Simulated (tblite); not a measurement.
C6H14N (SMILES CC(C)[N]C(C)C), doublet, geometry from GFN2-xTB; tblite 0.6.0 with GFN1-xTB.

The tblite input:
```
$ tblite run mol.xyz --method gfn1 --charge 0 --spin 1 --efield 0,0,0.1 --json tblite.json --no-restart

# file mol.xyz
21

C      1.96947694     1.05432137     0.54530819
C      1.17697273    -0.25046949     0.30043044
C      2.04005268    -1.22158583    -0.51083150
N      0.01886274     0.06917436    -0.43041725
C     -1.20162817     0.16005189     0.26216668
C     -2.00560650     1.34790849    -0.27517439
C     -1.99417056    -1.14487901     0.01816032
H      2.19752535     1.52100643    -0.40856446
H      1.37713699     1.74408608     1.14180353
H      2.89349561     0.82819403     1.07115371
H      0.94677333    -0.69003066     1.29210351
H      1.51147537    -2.16124626    -0.64982481
H      2.97724953    -1.41420536     0.00556632
H      2.24630767    -0.79444006    -1.48770249
H     -1.06288572     0.26421772     1.35739326
H     -2.98598019     1.38218787     0.19365319
H     -2.12192655     1.25057648    -1.35047327
H     -1.48003014     2.27656372    -0.06770443
H     -1.44546084    -1.99464657     0.41723600
H     -2.13362200    -1.28665697    -1.04960668
H     -2.96268030    -1.08191145     0.50752885
```

What the program printed (banner, timings and long lists left out):

```
xTB calculator
 | screened Coulomb repulsion
 | Coulomb electrostatics
 |  * isotropic Klopman-Ohno-Mataga-Nishimoto electrostatics
 |  * onsite third-order electrostatics
 | DFT-D3(BJ) dispersion correction
 | Interactions (1)
 | [1] electric field

halogen bonding energy    0.0000000000000E+00 Eh
repulsion energy          3.0843323418719E-01 Eh
dispersion energy        -8.2027845074005E-03 Eh
interaction energy        0.0000000000000E+00 Eh
number of electrons       4.3000000000000E+01 e
integral cutoff           1.9731147476801E+01 bohr

------------------------------------------------------------
  cycle        total energy    energy error   density error
------------------------------------------------------------
      1     -23.30374288343  -2.3603973E+01   3.5953587E-01
      2     -23.37958731070  -7.5844427E-02   2.1278042E-01
      3     -23.37970619329  -1.1888259E-04   4.4056598E-02
      4     -23.37998071053  -2.7451724E-04   1.4757392E-03
      5     -23.37998715957  -6.4490342E-06   3.2859512E-04
      6     -23.37998745171  -2.9214130E-07   3.7055176E-05
      7     -23.37998745637  -4.6606097E-09   4.6155890E-06
------------------------------------------------------------

electronic energy        -2.3680217906047E+01 Eh
total energy             -2.3379987456367E+01 Eh

Post processing:
 | Mayer-Wiberg bond orders

[Info] JSON dump of results written to 'tblite.json'
```
